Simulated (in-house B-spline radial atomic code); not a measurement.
Ionisation energies along the 79-electron series, configuration 1s2 2s2 2p6 3s2 3p6 3d10 4s2 4p6 4d10 4f14 5s2 5p6 5d10 5f5/2(1), as differences of self-consistent energies. Dirac energy differences include first-order Breit, QED and recoil terms. NIST's values go from ground level to ground level; the uncertainty of those that are theory runs from under 0.1 % in few-electron ions to several per cent in heavy many-electron ones. Computed with an all-electron radial atomic-structure program (B-spline basis): Dirac-Hartree-Fock, jj configuration that fills j = l - 1/2 first, finite nuclei.

For ions that NIST doesn't list, the configuration is carried over from the isoelectronic series.

| ion | configuration after | ionisation energy (eV) | IE/(q+1)² (eV) | -ε less Coulomb ΔSCF (eV) | Breit and QED recoil part (eV) | tabulated value (eV) | tabulated kind | computed minus tabulated (eV) |
| --- | --- | --- | --- | --- | --- | --- | --- | --- |
| Lr24+ | [Xe] 4f14 5d10 | 550.8 | 0.88135 | 0.84703 | 0.02868 | 560 | tabulated theory | -9.2 |
| Rf25+ | [Xe] 4f14 5d10 | 590.6 | 0.8736 | 0.86441 | 0.018993 | - | - | - |
| Db26+ | [Xe] 4f14 5d10 | 631.4 | 0.86616 | 0.88098 | 0.0081861 | - | - | - |
| Sg27+ | [Xe] 4f14 5d10 | 673.5 | 0.85902 | 0.8968 | -0.0037637 | - | - | - |
| Bh28+ | [Xe] 4f14 5d10 | 716.7 | 0.85217 | 0.91192 | -0.016882 | - | - | - |
| Hs29+ | [Xe] 4f14 5d10 | ? | ? | ? | ? | - | - | - |
| Mt30+ | [Xe] 4f14 5d10 | 806.5 | 0.83927 | 0.94027 | -0.04672 | - | - | - |
| Ds31+ | [Xe] 4f14 5d10 | 853.2 | 0.8332 | 0.95359 | -0.063508 | - | - | - |
| Rg32+ | [Xe] 4f14 5d10 | 901.0 | 0.82736 | 0.96638 | -0.08158 | - | - | - |
| Cn33+ | [Xe] 4f14 5d10 | ? | ? | ? | ? | - | - | - |
| Fl35+ | [Xe] 4f14 5d10 | ? | ? | ? | ? | - | - | - |
| Mc36+ | [Xe] 4f14 5d10 | 1103.6 | 0.80615 | 1.0129 | -0.16779 | - | - | - |
| Lv37+ | [Xe] 4f14 5d10 | 1157.1 | 0.80133 | 1.0235 | -0.19306 | - | - | - |
| Ts38+ | [Xe] 4f14 5d10 | 1211.7 | 0.79667 | 1.0338 | -0.21992 | - | - | - |
| Og39+ | [Xe] 4f14 5d10 | 1267.5 | 0.79218 | 1.0437 | -0.24843 | - | - | - |

Q: Fill in the row of Hs29+.

A: ionisation energy (eV): 761.0; IE/(q+1)² (eV): 0.84559; -ε less Coulomb ΔSCF (eV): 0.92639; Breit and QED recoil part (eV): -0.031182.

Q: Fill in the row of Cn33+.

A: ionisation energy (eV): 949.9; IE/(q+1)² (eV): 0.82175; -ε less Coulomb ΔSCF (eV): 0.97868; Breit and QED recoil part (eV): -0.101.

Q: Fill in the row of Fl35+.

A: ionisation energy (eV): 1051.3; IE/(q+1)² (eV): 0.81116; -ε less Coulomb ΔSCF (eV): 1.0019; Breit and QED recoil part (eV): -0.14406.

Timing: 30 timed runs behind this took 0.75 to 2.5 s of wall time each (median 1.2 s), on one thread (processor not recorded).
